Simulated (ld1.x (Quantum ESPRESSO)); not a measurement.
# francium ultrasoft: all-electron and pseudo phase curves

```json
{"Element": "Fr", "Generator": "ld1.x (Quantum ESPRESSO) 7.5", "Type": "ultrasoft", "Functional": "PBEsol", "Relativity": "fully relativistic", "Frozen core": "[Xe] 4f14 5d10", "Valence charge": "9", "Reference configuration": "6s2 6p6 6d1 7s0 7p0", "Partial waves": "6s (bound): rcut 2.65, rcutus 3.15 bohr; 7s (bound, empty): rcut 2.65, rcutus 3.15 bohr; 6p (bound): rcut 3.25, rcutus 3.95 bohr; 7p (bound, empty): rcut 3.25, rcutus 3.95 bohr; 6d (bound): rcut 3.20, rcutus 4.25 bohr; 6d channel at 0.4 Ry: rcut 3.20, rcutus 4.25 bohr", "Local potential": "all-electron potential smoothed inside 3.75 bohr (lloc = -1)", "Core correction": "a·sin(br)/r model core inside 1.90 bohr", "Augmentation charge": "PSQ, inside the norm-conserving radii"}
```

Open shells are filled in proportion to 2j + 1 (rel_dist='average').

The phase is arctan(r·u′/u) with u = r·R(r), unwrapped; energies in Ry, scanned from -4 to 5 Ry. A pole is an energy at which the radial function vanishes at the test radius. The pseudo phase is shifted by a multiple of π to meet the all-electron one at the reference energy, and phase errors are pseudo minus all-electron; the curves can meet again beyond the range given. Levels narrower than the energy grid can be missing from the lists of poles.

| channel | radius (bohr) | reference energy (Ry) | poles, all-electron | poles, pseudo | unbroken range about the reference energy with phases within 0.05 rad | phase error 1 Ry above the reference energy (rad) |
| --- | --- | --- | --- | --- | --- | --- |
| s | 4.61 | -0.18 | -2.13, 0.58, 3.67 | -2.13, -1.46, 0.44, 2.21 | -1.4 to 0.4 | -0.177 |
| p1/2 | 4.61 | -0.08 | -1.18, 1.12, 4.35 | -1.18, 0.66, 3.68 | below 0.1 | -0.294 |
| p3/2 | 4.61 | -0.07 | -0.81, 1.43, 4.83 | -0.81, 0.42, 4.66 | -0.9 to 0.1 | -0.854 |
| d3/2 | 4.61 | -0.05 | 0.34, 2.61 | 0.34, 2.69 | below 3.8 | +0.002 |
| d5/2 | 4.61 | -0.04 | 0.38, 2.70 | 0.38, 1.90, 4.82 | below 1.1 | -0.009 |

The ghost test of this file was not conclusive. Its overlap operator is not positive definite in a basis up to 400 Ry (lowest eigenvalue s -1.26, p3/2 -0.97), so the file is unfit for use: the generalised eigenproblem breaks down once the basis is large enough, and its test numbers describe a broken file.

Phases in the p3/2 channel:

| E (Ry) | all-electron | pseudo |
| --- | --- | --- |
| -4.00 | 1.458 | 1.462 |
| -3.76 | 1.454 | 1.458 |
| -3.52 | 1.450 | 1.455 |
| -3.28 | 1.445 | 1.452 |
| -3.04 | 1.440 | 1.449 |
| -2.80 | 1.434 | 1.447 |
| -2.56 | 1.426 | 1.447 |
| -2.32 | 1.418 | 1.454 |
| -2.08 | 1.407 | 1.496 |
| -1.84 | 1.394 | 0.790 |
| -1.60 | 1.375 | 1.284 |
| -1.36 | 1.347 | 1.290 |
| -1.12 | 1.284 | 1.234 |
| -0.88 | -0.881 | -0.902 |
| -0.64 | -1.753 | -1.770 |
| -0.40 | -1.845 | -1.858 |
| -0.16 | -1.960 | -1.963 |
| 0.08 | -2.220 | -2.257 |
| 0.32 | -3.150 | -4.352 |
| 0.56 | -4.201 | -4.921 |
| 0.80 | -4.495 | -5.200 |
| 1.04 | -4.614 | -5.703 |
| 1.28 | -4.681 | -6.643 |
| 1.52 | -4.729 | -7.235 |
| 1.76 | -4.772 | -7.474 |
| 2.00 | -4.817 | -7.592 |
| 2.24 | -4.875 | -7.661 |
| 2.48 | -4.972 | -7.707 |
| 2.72 | -5.209 | -7.739 |
| 2.96 | -6.256 | -7.764 |
| 3.20 | -7.364 | -7.784 |
| 3.44 | -7.612 | -7.800 |
| 3.68 | -7.707 | -7.814 |
| 3.92 | -7.759 | -7.825 |
| 4.16 | -7.793 | -7.835 |
| 4.40 | -7.819 | -7.845 |
| 4.64 | -7.840 | -7.853 |
| 4.88 | -7.858 | -7.861 |

Run time: the calculation behind this took 5 s (wall time) on one thread (processor not recorded).
